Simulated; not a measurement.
# One elementary step

Start structure (BNH3BrF2, singlet), relaxed at PBE0-D4/def2-TZVP:

```
8
angstrom
B -0.7239 -0.3905 -0.8628
N 0.5231 0.1577 -0.5134
F -0.8997 -1.7019 -0.9005
F -1.7574 0.3933 -1.1266
H 0.3829 0.3253 1.5470
Br 0.4175 0.4971 2.9761
H 0.7103 1.1376 -0.6441
H 1.3471 -0.4186 -0.4758
```

The step: BNH₂F₂ ([NH2][B]([F])[F]) + HBr → BBrF₂ ([F][B]([F])[Br]) + NH₃ (still joined by a long B–N bond); bonds formed: B1–Br6, N2–H5; bonds broken: H5–Br6; bonds weakened to dative contacts: B1–N2. Computed with an electronic-structure code (basis: def2-TZVPP and def2-QZVPP); correlated methods freeze the cores. Filled d shells of the heavier atoms are correlated. The def2 sets are not built for correlating such inner shells, so the correlated values are less sure here. Extrapolation: Hartree–Fock as exp(−7.88 √X), correlation as X^−2.97. Energies below are by CCSD(T) at an estimated basis limit (MP2 extrapolated from triple and quadruple zeta, plus CCSD(T) − MP2 in triple zeta).

(1) What are the electronic barrier and the energy of the step, from the start structure to the end structure? (An estimate is asked for; the value comes from the calculation.)

T1 diagnostic: at most 0.011.

Answers

(1) The calculation gives: Barrier 0.613 eV; step energy -0.499 eV (downhill); reverse barrier, their difference, 1.112 eV. Barrier and step energy count from the start structure, the reverse barrier from the end structure.

The saddle point: One imaginary mode of 638i cm⁻¹.
```
  pair  start (Å)  saddle (Å)  end (Å)
B1–Br6       4.10        2.84     2.03
 N2–H5       2.07        1.21     1.02
 B1–N2       1.41        1.50     1.64
H5–Br6       1.44        1.78     3.00
```

Zero-point energy (harmonic, PBE0-D4): ZPE is 1.228 eV at the start and 1.226 eV at the saddle, so the barrier goes from 0.613 to 0.611 eV.

Labels in which every atom is bracketed show which atoms are joined, not bond orders.

For scale, one of the runs: CCSD(T)/def2-TZVPP, 214 basis functions, launched by `dft run in.yaml --threads 8 --pin off --events-out ev --progress --plain --max-ram 19148MiB`. Hardware: 8 CPU threads of an AMD EPYC 9R45, shared host. Wall time 26 s; peak host memory 3.6 GiB.
